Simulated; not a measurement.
Nudged elastic band run: FH₇OW

Input:

```yaml
crystal:
  periodic: [false, false, false]
  atoms:
    - { symbol: W, position_ang: [-0.642657, 0.068601, -0.037966] }
    - { symbol: O, position_ang: [-0.77072, 0.100212, 1.832668] }
    - { symbol: H, position_ang: [-0.399593, -0.515954, 2.473985] }
    - { symbol: H, position_ang: [0.857993, 0.165995, -0.796181] }
    - { symbol: H, position_ang: [-0.042324, 1.596438, -0.43456] }
    - { symbol: F, position_ang: [-2.323306, -0.124773, -0.85214] }
    - { symbol: H, position_ang: [0.494274, -1.074143, 0.396518] }
    - { symbol: H, position_ang: [-0.318768, -1.159869, -1.122096] }
    - { symbol: H, position_ang: [2.551501, 1.536884, 1.814327] }
    - { symbol: H, position_ang: [1.892699, 1.561407, 2.184544] }
basis:
  gaussian: { orbitals: def2-SVP }
hamiltonian:
  xc: r2scanh
neb:
  order_check: false
  images: 7
  f_tol: 0.05
  max_iterations: 32
  final_atoms:
    - { symbol: W, position_ang: [0.10549152, -0.00782276, -0.09607393] }
    - { symbol: O, position_ang: [-0.12484781, 0.39227315, 2.25466713] }
    - { symbol: H, position_ang: [-1.03083127, 0.45118779, 2.58358983] }
    - { symbol: H, position_ang: [0.46689548, -1.03608473, -1.38164755] }
    - { symbol: H, position_ang: [0.32550947, 1.65065776, -0.27618879] }
    - { symbol: F, position_ang: [-1.57849191, -0.51914048, 0.51747249] }
    - { symbol: H, position_ang: [1.37951842, -1.05030579, 0.24001044] }
    - { symbol: H, position_ang: [-0.10610348, 0.51997099, -1.68064285] }
    - { symbol: H, position_ang: [1.47351663, 0.65022943, 0.64503357] }
    - { symbol: H, position_ang: [0.38844193, 1.10383263, 2.65287865] }
  initial_path:
    images:
      - { positions_ang: [[-0.642657, 0.068601, -0.037966], [-0.77072, 0.100212, 1.832668], [-0.399593, -0.515954, 2.473985], [0.857993, 0.165995, -0.796181], [-0.042324, 1.596438, -0.43456], [-2.323306, -0.124773, -0.85214], [0.494274, -1.074143, 0.396518], [-0.318768, -1.159869, -1.122096], [2.551501, 1.536884, 1.814327], [1.892699, 1.561407, 2.184544]] }
      - { positions_ang: [[-0.48012815, 0.04103935, -0.02433611], [-0.58765568, 0.11119558, 1.94913658], [-0.53945229, -0.41085634, 2.51494307], [1.0752151, 0.10775776, -0.58383211], [-0.02282985, 1.61545284, -0.35652973], [-2.20295974, -0.09718585, -0.64482458], [0.36552156, -1.2445544, 0.33627501], [-0.22858865, -0.91519985, -1.26592931], [2.24972771, 1.49483631, 1.5027124], [1.67024898, 1.45231261, 2.03148378]] }
      - { positions_ang: [[-0.31759929, 0.01347769, -0.01070621], [-0.40459136, 0.12217917, 2.06560515], [-0.67931158, -0.30575868, 2.55590113], [1.29243721, 0.04952052, -0.37148322], [-0.0033357, 1.63446769, -0.27849945], [-2.08261349, -0.06959871, -0.43750915], [0.23676911, -1.4149658, 0.27603202], [-0.1384093, -0.6705307, -1.40976262], [1.94795442, 1.45278861, 1.19109779], [1.44779896, 1.34321821, 1.87842356]] }
      - { positions_ang: [[-0.15507044, -0.01408396, 0.00292368], [-0.22152705, 0.13316275, 2.18207373], [-0.81917087, -0.20066102, 2.5968592], [1.50965931, -0.00871673, -0.15913433], [0.01615846, 1.65348253, -0.20046918], [-1.96226723, -0.04201156, -0.23019373], [0.10801667, -1.5853772, 0.21578903], [-0.04822994, -0.42586155, -1.55359593], [1.64618114, 1.41074092, 0.87948319], [1.22534895, 1.23412382, 1.72536334]] }
      - { positions_ang: [[0.00745842, -0.04164561, 0.01655357], [-0.03846273, 0.14414633, 2.29854231], [-0.95903016, -0.09556335, 2.63781726], [1.72688142, -0.06695397, 0.05321456], [0.03565261, 1.67249737, -0.1224389], [-1.84192097, -0.01442442, -0.0228783], [-0.02073577, -1.7557886, 0.15554604], [0.04194941, -0.1811924, -1.69742924], [1.34440785, 1.36869322, 0.56786858], [1.00289893, 1.12502942, 1.57230312]] }
      - { positions_ang: [[0.03196669, -0.0331899, -0.0116033], [-0.060059, 0.20617804, 2.28757351], [-0.97698043, 0.04112443, 2.6242604], [1.41188494, -0.30923666, -0.30550097], [0.10811682, 1.66703747, -0.16087637], [-1.77606371, -0.14060343, 0.11220939], [0.32932777, -1.5794179, 0.17666214], [0.00493619, -0.00590155, -1.69323264], [1.37668504, 1.18907728, 0.58715983], [0.84928468, 1.11973023, 1.842447]] }
      - { positions_ang: [[0.05647497, -0.02473419, -0.03976018], [-0.08165527, 0.26820974, 2.27660472], [-0.99493071, 0.17781222, 2.61070355], [1.09688845, -0.55151935, -0.6642165], [0.18058104, 1.66157756, -0.19931384], [-1.71020644, -0.26678245, 0.24729709], [0.67939132, -1.40304719, 0.19777824], [-0.03207704, 0.16938929, -1.68903604], [1.40896224, 1.00946133, 0.60645107], [0.69567043, 1.11443103, 2.11259088]] }
      - { positions_ang: [[0.08098325, -0.01627847, -0.06791705], [-0.10325154, 0.33024145, 2.26563592], [-1.01288099, 0.3145, 2.59714669], [0.78189197, -0.79380204, -1.02293202], [0.25304525, 1.65611766, -0.23775132], [-1.64434917, -0.39296147, 0.38238479], [1.02945487, -1.22667649, 0.21889434], [-0.06909026, 0.34468014, -1.68483945], [1.44123944, 0.82984538, 0.62574232], [0.54205618, 1.10913183, 2.38273477]] }
      - { positions_ang: [[0.10549152, -0.00782276, -0.09607393], [-0.12484781, 0.39227315, 2.25466713], [-1.03083127, 0.45118779, 2.58358983], [0.46689548, -1.03608473, -1.38164755], [0.32550947, 1.65065776, -0.27618879], [-1.57849191, -0.51914048, 0.51747249], [1.37951842, -1.05030579, 0.24001044], [-0.10610348, 0.51997099, -1.68064285], [1.47351663, 0.65022943, 0.64503357], [0.38844193, 1.10383263, 2.65287865]] }
```

Run as:

```bash
$ dft run input.yaml --threads 2 --pin off --max-ram 3072MiB --backend cpu --events-out ev --progress --plain --runs-dir out
```

Output, in part (warnings, iteration lines):

```
NEB end point (image 0): max|allowed force component| = 1.956e-2 eV/Å (the criterion of neb.relax_end_points is 1.000e-2)
NEB end point (image 8): max|allowed force component| = 1.314e-2 eV/Å (the criterion of neb.relax_end_points is 1.000e-2)
NEB iter   1: max|band force component| = 2.854e1 eV/Å  barrier→ = 6.8271 eV  barrier← = 6.7206 eV  Δτ_max = 0.2000 Å  (267 SCF iters)
NEB iter   2: max|band force component| = 4.485e0 eV/Å  barrier→ = 3.9022 eV  barrier← = 3.7957 eV  Δτ_max = 0.2000 Å  (270 SCF iters)
NEB iter   3: max|band force component| = 6.320e0 eV/Å  barrier→ = 2.8990 eV  barrier← = 2.7926 eV  Δτ_max = 0.1020 Å  (262 SCF iters)
NEB iter   4: max|band force component| = 1.248e0 eV/Å  barrier→ = 2.5988 eV  barrier← = 2.4923 eV  Δτ_max = 0.2000 Å  (246 SCF iters)
NEB iter   5: max|band force component| = 1.567e0 eV/Å  barrier→ = 2.1047 eV  barrier← = 1.9982 eV  Δτ_max = 0.1023 Å  (244 SCF iters)
NEB iter   6: max|band force component| = 1.221e0 eV/Å  barrier→ = 1.8678 eV  barrier← = 1.7614 eV  Δτ_max = 0.1018 Å  (235 SCF iters)
NEB iter   7: max|band force component| = 1.012e0 eV/Å  barrier→ = 1.6845 eV  barrier← = 1.5780 eV  Δτ_max = 0.1013 Å  (227 SCF iters)
NEB iter   8: max|band force component| = 7.986e-1 eV/Å  barrier→ = 1.5802 eV  barrier← = 1.4738 eV  Δτ_max = 0.1013 Å  (221 SCF iters)
NEB iter   9: max|band force component| = 6.376e-1 eV/Å  barrier→ = 1.5747 eV  barrier← = 1.4683 eV  Δτ_max = 0.1003 Å  (218 SCF iters)
NEB iter  10: max|band force component| = 7.488e-1 eV/Å  barrier→ = 1.5392 eV  barrier← = 1.4327 eV  Δτ_max = 0.0506 Å  (218 SCF iters)
NEB iter  11: max|band force component| = 5.784e-1 eV/Å  barrier→ = 1.4727 eV  barrier← = 1.3663 eV  Δτ_max = 0.0506 Å  (214 SCF iters)
NEB iter  12: max|band force component| = 6.585e-1 eV/Å  barrier→ = 1.3858 eV  barrier← = 1.2794 eV  Δτ_max = 0.0250 Å  (217 SCF iters)
NEB iter  13: max|band force component| = 5.512e-1 eV/Å  barrier→ = 1.3406 eV  barrier← = 1.2342 eV  Δτ_max = 0.0506 Å  (219 SCF iters)
NEB iter  14: max|band force component| = 6.667e-1 eV/Å  barrier→ = 1.2605 eV  barrier← = 1.1540 eV  Δτ_max = 0.0505 Å  (219 SCF iters)
NEB iter  15: max|band force component| = 7.688e-1 eV/Å  barrier→ = 1.1731 eV  barrier← = 1.0666 eV  Δτ_max = 0.0505 Å  (216 SCF iters)
NEB iter  16: max|band force component| = 8.044e-1 eV/Å  barrier→ = 1.0878 eV  barrier← = 0.9813 eV  Δτ_max = 0.0506 Å  (217 SCF iters)
NEB iter  17: max|band force component| = 8.260e-1 eV/Å  barrier→ = 1.0068 eV  barrier← = 0.9004 eV  Δτ_max = 0.1001 Å  (213 SCF iters)
NEB iter  18: max|band force component| = 7.103e-1 eV/Å  barrier→ = 0.9529 eV  barrier← = 0.8464 eV  Δτ_max = 0.1994 Å  (211 SCF iters)
NEB iter  19: max|band force component| = 6.354e-1 eV/Å  barrier→ = 1.0290 eV  barrier← = 0.9225 eV  Δτ_max = 0.1992 Å  (219 SCF iters)
NEB iter  20: max|band force component| = 6.275e-1 eV/Å  barrier→ = 0.9087 eV  barrier← = 0.8022 eV  CI = image 4  Δτ_max = 0.1946 Å  (215 SCF iters)
NEB iter  21: max|band force component| = 9.085e-1 eV/Å  barrier→ = 1.1551 eV  barrier← = 1.0487 eV  CI = image 4  Δτ_max = 0.1026 Å  (222 SCF iters)
NEB iter  22: max|band force component| = 8.576e-1 eV/Å  barrier→ = 1.2038 eV  barrier← = 1.0974 eV  CI = image 4  Δτ_max = 0.2000 Å  (217 SCF iters)
NEB iter  23: max|band force component| = 5.399e-1 eV/Å  barrier→ = 1.2680 eV  barrier← = 1.1615 eV  CI = image 4  Δτ_max = 0.2000 Å  (219 SCF iters)
NEB iter  24: max|band force component| = 5.468e-1 eV/Å  barrier→ = 1.1960 eV  barrier← = 1.0895 eV  CI = image 4  Δτ_max = 0.2000 Å  (226 SCF iters)
NEB iter  25: max|band force component| = 5.607e-1 eV/Å  barrier→ = 1.1061 eV  barrier← = 0.9996 eV  CI = image 4  Δτ_max = 0.1023 Å  (222 SCF iters)
NEB iter  26: max|band force component| = 3.672e-1 eV/Å  barrier→ = 1.0669 eV  barrier← = 0.9605 eV  CI = image 4  Δτ_max = 0.1985 Å  (208 SCF iters)
NEB iter  27: max|band force component| = 7.054e-1 eV/Å  barrier→ = 1.0196 eV  barrier← = 0.9131 eV  CI = image 4  Δτ_max = 0.1010 Å  (215 SCF iters)
NEB iter  28: max|band force component| = 2.533e-1 eV/Å  barrier→ = 1.0064 eV  barrier← = 0.8999 eV  CI = image 4  Δτ_max = 0.1973 Å  (209 SCF iters)
NEB iter  29: max|band force component| = 2.722e-1 eV/Å  barrier→ = 1.0013 eV  barrier← = 0.8948 eV  CI = image 4  Δτ_max = 0.1016 Å  (220 SCF iters)
NEB iter  30: max|band force component| = 2.484e-1 eV/Å  barrier→ = 0.9987 eV  barrier← = 0.8923 eV  CI = image 4  Δτ_max = 0.1004 Å  (215 SCF iters)
NEB iter  31: max|band force component| = 2.083e-1 eV/Å  barrier→ = 0.9982 eV  barrier← = 0.8917 eV  CI = image 4  Δτ_max = 0.1004 Å  (212 SCF iters)
NEB iter  32: max|band force component| = 2.809e-1 eV/Å  barrier→ = 0.9979 eV  barrier← = 0.8915 eV  CI = image 4  Δτ_max = 0.1007 Å  (215 SCF iters)
Error: NEB band did not converge after 32 iterations: max|band force component| = 2.81e-1 eV/Å (threshold 5.0e-2); raise `neb.max_iterations` in a new run, which can start from the last band evaluated (`neb.initial_path`, with `crystal.atoms` and `neb.final_atoms` set to its first and last images), …
```

The run ended unconverged. The band didn't meet its force threshold, so its energies are provisional: the largest band force was still 0.28 eV/Å, and over the last iterations the top stayed at 1.00 eV. Neighbouring images lie up to 1.8 Å apart, so the band is torn or far too coarse. Inner images lie below an end point, which means an intermediate or an end that isn't the lowest structure nearby. The orbitals stay closed-shell, which can raise the energy where a bond breaks towards radicals; this wasn't checked here.

Final band (atoms are numbered from 1 in the order of the input):

```csv
image,path coordinate (Å),energy (eV),H9–H10 (Å),W1–H9 (Å),O2–H10 (Å)
0,0.00,0.00,0.76,3.97,3.06
1,1.42,0.06,0.76,2.87,3.12
2,2.85,-0.25,0.86,1.87,2.42
3,4.27,0.40,0.79,1.99,2.04
4,5.69,1.00,0.98,1.82,1.31
5,7.51,0.45,2.80,1.70,0.97
6,9.33,0.61,2.79,1.71,0.97
7,11.15,0.69,2.28,1.72,0.96
8,12.96,0.11,2.33,1.69,0.96
```

Time of the run: 17 min on 2 threads of Intel(R) Xeon(R) Platinum 8259CL CPU @ 2.50GHz (Skylake/Cascade Lake), on a shared host, peak memory 0.26 GiB.
